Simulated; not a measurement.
Mg2+, configuration [Ne].

Calculated with a radial shooting solver on a logarithmic mesh with Libxc functionals: non-relativistic Kohn-Sham, PBE, spin-polarised, spherical densities, point nucleus.

Energy parts (eV):
| part | energy |
|---|---|
| total | -5418.106 |
| kinetic | 5408.993 |
| electron-nucleus | -12782.423 |
| Hartree | 2388.582 |
| exchange-correlation | -433.258 |

Orbitals (lengths in bohr, moments of r in powers of bohr):
| orbital | occ. | eigenvalue (eV) | <1/r> |
|---|---|---|---|
| 1s | 2 | -1277.718 | 11.59 |
| 2s | 2 | -99.6435 | 2.098 |
| 2p | 6 | -66.7177 | 1.963 |

The highest occupied level is 2p at -66.718 eV. The electron density at the nucleus is 1094 e/bohr^3. For comparison, the ionisation energy in NIST's Atomic Spectra Database is 80.144 eV (measured). In exact Kohn-Sham theory the highest level is minus the ionisation energy, but local and semilocal functionals leave it too shallow, through self-interaction and a potential that decays too fast; potentials with the right tail come closer. The density falls to 0.001 e/bohr^3 at r = 2.22 bohr.

The run behind this took 0.12 s on one thread (processor not recorded).
